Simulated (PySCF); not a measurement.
Ligand exchange on a metal centre used in film growth or etching (Zn N(CH3)2-Br). Gas-phase values, no solvent. One relaxed conformer stands for each flexible species; it need not be the lowest.

The HOMO–LUMO gap from two functionals at the same geometries (TPSS-D3(BJ)/def2-SVP), both in PySCF: PBE-D3(BJ)/def2-TZVP and TPSSh-D3(BJ)/def2-TZVP. 

```tsv
species	TPSSh-D3(BJ)/def2-TZVP (eV)
0 of 2 N(CH3)2 replaced by Br ([Zn(N(CH3)2)2])	4.47
1 of 2 N(CH3)2 replaced by Br ([Zn(N(CH3)2)(Br)])	4.09
2 of 2 N(CH3)2 replaced by Br	5.68
```

### Question
What does PBE-D3(BJ)/def2-TZVP give for each?

### Answer

- 0 of 2 N(CH3)2 replaced by Br ([Zn(N(CH3)2)2]): 3.40
- 1 of 2 N(CH3)2 replaced by Br ([Zn(N(CH3)2)(Br)]): 3.02
- 2 of 2 N(CH3)2 replaced by Br: 4.58
Over these rows, drawn at random from the members with no instability flagged (it was tested for open shells, ions and some series alone), PBE minus TPSSh-D3(BJ): mean -1.08 eV, from -1.10 eV to -1.07 eV.
